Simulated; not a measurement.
Species: Og. Configuration: [Rn] 5f14 6d10 7s2 7p6 (a chosen configuration; the ground configuration is not known).

All-electron calculation, scalar-relativistic Kohn-Sham, exchange-only B88, spin-polarised, spherical densities, finite nucleus; Fermi nuclear charge, rms radius 6.14 fm (estimated from 0.836 A^(1/3) + 0.57 fm). Program: a radial shooting solver on a logarithmic mesh with Libxc functionals.

Energy parts (Ry):
part                    energy
total             -108304.7847
kinetic            151156.6897
electron-nucleus  -295609.8021
Hartree             37651.0655
exchange            -1502.7377

Orbitals (lengths in bohr, moments of r in powers of bohr; r(90%) holds 90 % of the orbital's charge):
orbital  occ.  eigenvalue (Ry)       <r>  r(90%)
1s          2        -16368.60  0.008801  0.0170
2s          2        -3427.190   0.03707  0.0591
2p          6        -2465.146   0.03876  0.0640
3s          2        -931.4163   0.09760   0.145
3p          6        -676.7533    0.1092   0.164
3d         10        -539.4895    0.1015   0.157
4s          2        -274.2863    0.2081   0.298
4p          6        -192.1120    0.2385   0.343
4d         10        -140.0455    0.2469   0.363
4f         14        -93.94358    0.2330   0.353
5s          2        -75.83365    0.4068   0.571
5p          6        -48.08020    0.4780   0.675
5d         10        -28.69760    0.5352   0.768
5f         14        -11.28959    0.6112   0.908
6s          2        -16.21338    0.8025    1.12
6p          6         -8.14512     1.000    1.41
6d         10         -2.57060     1.301    1.89
7s          2         -1.96680     1.793    2.56
7p          6         -0.45726     2.730    4.06

The highest occupied level is 7p at -6.221 eV. The density falls to 0.001 e/bohr^3 at r = 4.83 bohr.

Run on one thread of a shared host, so times are rough (Arm Neoverse V2): 0.38 s of CPU time, 0.38 s wall, 14 iterations on 2440 mesh points.
